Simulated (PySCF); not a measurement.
Isomers of C5H14OSi3, one GFN2-xTB conformer each. Single-point energies are computed at PBE0/pcSseg-1 (PySCF, gas phase, no added dispersion term), electronic only.

Question: Rank them by PBE0/pcSseg-1 energy, lowest first (kJ/mol).
A. `[CH:1]#[C:2][SiH2:3][C@@H:4]([SiH3:5])[SiH2:6][O:7][CH2:8][CH3:9]` with C2–Si3–C4–Si5 -66°, Si3–C4–Si6–O7 52°, C4–Si6–O7–C8 -171°, Si6–O7–C8–C9 -64°
B. `[SiH3:1][C@@H:2]1[CH2:3][CH2:4][C@@H:5]2[SiH2:6][O:7][SiH2:8][C@H:9]12` with Si1–C2–C3–C4 -162°, C2–C3–C4–C5 13°, C3–C4–C5–Si6 130°, C4–C5–Si6–O7 -92°
C. `[OH:1][CH2:2][CH2:3][C:4]1=[C:5]([CH2:6][SiH3:7])[SiH2:8][SiH2:9]1` with H–O1–C2–C3 -50°, O1–C2–C3–C4 63°, C2–C3–C4–C5 -99°, C4–C5–C6–Si7 -90°
D. `[CH3:1][CH2:2][O:3][C:4]1=[CH:5][SiH2:6][C:7]1([SiH3:8])[SiH3:9]` with C1–C2–O3–C4 180°, C2–O3–C4–C5 0°
E. `[CH3:1][C@@H:2]1[SiH2:3][CH2:4][C@H:5]2[SiH2:6][O:7][SiH2:8][C@@H:9]12` with C1–C2–Si3–C4 -138°, C2–Si3–C4–C5 -9°, Si3–C4–C5–Si6 -90°, C4–C5–Si6–O7 153°
F. `[O:1]=[CH:2][C:3]([SiH3:4])([SiH3:5])[SiH2:6][CH:7]1[CH2:8][CH2:9]1` with O1–C2–C3–Si4 121°, C2–C3–Si6–C7 68°, C3–Si6–C7–C8 161°
G. `[CH3:1][C@@H:2]1[CH2:3][SiH2:4][C@H:5]2[SiH2:6][O:7][SiH2:8][C@@H:9]12` with C1–C2–C3–Si4 -161°, C2–C3–Si4–C5 15°, C3–Si4–C5–Si6 -109°, Si4–C5–Si6–O7 143°
H. `[CH3:1][O:2][CH2:3][C:4]1=[CH:5][SiH2:6][C:7]1([SiH3:8])[SiH3:9]` with C1–O2–C3–C4 168°, O2–C3–C4–C5 130°
I. `[CH3:1][C:2](=[O:3])[Si@@H:4]1[CH2:5][C@@H:6]([CH2:7][SiH3:8])[SiH2:9]1` with C1–C2–Si4–C5 30°, C5–C6–C7–Si8 -64°, C2–Si4–C5–C6 -103°, Si4–C5–C6–C7 -137°, C5–C6–Si9–Si4 10°, C2–Si4–Si9–C6 104°

Answer: G (0.0), E (27.3), B (57.4), A (312.7), I (325.1), F (343.2), D (352.1), C (353.2), H (412.7).

As drawn, the lowest has an Si–O bond, which the highest lacks; the highest has a four-membered ring and a C=C bond outside aromatic rings, which the lowest lacks. Neighbours about 10 kJ/mol apart or less (O=CC([SiH3])([SiH3])[SiH2]C1CC1 and CCOC1=C[SiH2]C1([SiH3])[SiH3]; CCOC1=C[SiH2]C1([SiH3])[SiH3] and OCCC1=C(C[SiH3])[SiH2][SiH2]1) can change places with a better method, another conformer or zero-point energy. GFN2-xTB itself gives, in the same order: 14.2, 25.6, 0.0, 376.8, 463.7, 416.2, 415.2, 466.1, 463.6. GFN2-xTB puts [SiH3][C@@H]1CC[C@@H]2[SiH2]O[SiH2][C@H]12 lowest instead; measured from each level's own lowest isomer, the values differ by up to 138.6 kJ/mol (CC(=O)[Si@@H]1C[C@@H](C[SiH3])[SiH2]1: 463.7 against 325.1).

Which frontier levels, dipoles and rotational constants go with these structures?

```
                                    SMILES  HOMO (eV, PBE0/pcSseg-1)  LUMO (eV)  dipole (D)        A, B, C (MHz)
 C[C@@H]1C[SiH2][C@H]2[SiH2]O[SiH2][C@H]21                     -7.76       0.28        1.82   1335, 982.7, 636.8
C[C@@H]1[SiH2]C[C@H]2[SiH2]O[SiH2][C@@H]12                     -7.57       0.21        1.67   1463, 924.7, 660.9
[SiH3][C@@H]1CC[C@@H]2[SiH2]O[SiH2][C@H]12                     -7.97       0.11        2.06   1830, 741.1, 595.6
          C#C[SiH2][C@@H]([SiH3])[SiH2]OCC                     -8.04      -0.02        1.59   1226, 589.3, 473.1
     CC(=O)[Si@@H]1C[C@@H](C[SiH3])[SiH2]1                     -6.67      -1.27        2.52   1840, 460.8, 417.3
           O=CC([SiH3])([SiH3])[SiH2]C1CC1                     -7.66      -1.18        2.00   1459, 656.1, 601.9
             CCOC1=C[SiH2]C1([SiH3])[SiH3]                     -6.68       0.09        2.02   1220, 680.1, 619.0
             OCCC1=C(C[SiH3])[SiH2][SiH2]1                     -7.22      -0.56        1.16  990.4, 795.5, 535.4
             COCC1=C[SiH2]C1([SiH3])[SiH3]                     -7.03      -0.39        2.27   1288, 759.4, 700.1
```

Timing: 9 timed runs behind this (PBE0/pcSseg-1 NMR shielding; inputs of 23 atoms) took 67 s to 3.4 min of wall time each (median 1.8 min), on one thread of various Arm Neoverse and Intel Xeon processors (where recorded). Some hosts were shared with other jobs, which can slow a run.
